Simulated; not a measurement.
Input for the program:
Input:
```yaml
crystal:
  periodic: [false, false, false]
  atoms:
    - {symbol: N, position_ang: [-0.00000000, -0.00000000, -1.17224503]}
    - {symbol: N, position_ang: [-0.00000000, -0.00000000, -0.06654726]}
    - {symbol: O, position_ang: [0.00000000, 0.00000000, 1.08394325]}
basis:
  gaussian:
    orbitals: pcseg-1.json
hamiltonian:
  xc: cam_b3lyp
```
The basis file holds pcseg-1 in the JSON format of the Basis Set Exchange.

**Question.** Give the number of basis functions at the level CAM-B3LYP/pcseg-1 run with an electronic-structure code.

**Answer.** 42

**Question.** Estimate the total energy that CAM-B3LYP/pcseg-1 returns for this input.

**Answer.** -184.5565 Eh
